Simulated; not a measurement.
The program was given this input:
Input:
```yaml
crystal:
  periodic: [false, false, false]
  atoms:
    - {symbol: C, position_ang: [0.06838840, -0.34344719, 1.28001260]}
    - {symbol: N, position_ang: [-0.02031578, 0.57728452, 0.03028326]}
    - {symbol: C, position_ang: [-0.01464409, -0.23244926, -1.15661628]}
    - {symbol: H, position_ang: [0.07446949, 0.42980237, 2.12358233]}
    - {symbol: H, position_ang: [-1.00128293, -0.74920637, 1.34561699]}
    - {symbol: H, position_ang: [0.85112316, 1.11606852, 0.04720825]}
    - {symbol: H, position_ang: [0.82050456, -0.96673735, -1.22449252]}
    - {symbol: H, position_ang: [0.01871469, 0.39617056, -2.06419785]}
    - {symbol: H, position_ang: [-0.94378425, -0.81171072, -1.18007793]}
basis:
  gaussian:
    orbitals: 6-31G*
total_charge: -1
magnetization: {spin_polarized: false}
correlation: {method: ccsd_t, electrons: outside_noble_gas}
accuracy: high
```

**Question.** What does this run give for the total energy, MP2 correlation energy, T1 diagnostic, coupled-cluster correlation energy (without the perturbative part)?

**Answer.** 
The total energy is -133.995935 Ha and the MP2 correlation energy is -0.4316 Eh. The T1 diagnostic comes out as 0.010 and the coupled-cluster correlation energy (without the perturbative part) is -0.4696 Eh.

A gas-phase anion may not be bound at this level; its values then depend on the basis.
